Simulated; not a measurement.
Kinetic energies: the exact non-interacting value of the Kohn-Sham orbitals and orbital-free approximations, as 100 (|E| - |E exact|)/|E exact|, negative where the magnitude is too small. Species: Tc14+ [Ar] 3d10 4s1; At2+ [Hg] 6p3; Mg [Ne] 3s2. Calculated with a radial shooting solver on a logarithmic mesh with Libxc functionals: non-relativistic Kohn-Sham, exchange-only B88, spin-polarised, spherical densities, point nucleus. Every spin shell is full or empty, so the densities are truly spherical. Functionals are evaluated on that one density, not self-consistently.

| functional | Tc14+ | At2+ | Mg |
|---|---|---|---|
| exact (hartree) | 4137.42 | 21266.0 | 199.632 |
| Thomas-Fermi | -5.58 | -4.51 | -7.94 |
| TF + vW/9 | -0.62 | -0.66 | -0.58 |
| TF + vW/5 | +3.35 | +2.42 | +5.31 |
| LC94 | +0.12 | +0.04 | +0.06 |
| APBEK | +0.18 | +0.06 | +0.20 |
| revAPBEK | +0.39 | +0.19 | +0.62 |
| Perdew 92 | -0.61 | -0.65 | -0.57 |
| Thakkar | -0.45 | -0.78 | -0.05 |
| Pearson | -0.97 | -0.81 | -2.01 |
| LKT | +21.01 | +15.56 | +34.05 |
| PG1 | +16.63 | +12.13 | +27.80 |
| Ernzerhof | -0.27 | -0.46 | +0.17 |

Run times: 3 timed runs behind this needed 0.18 to 0.43 s of wall time each, on one thread (processor not recorded).
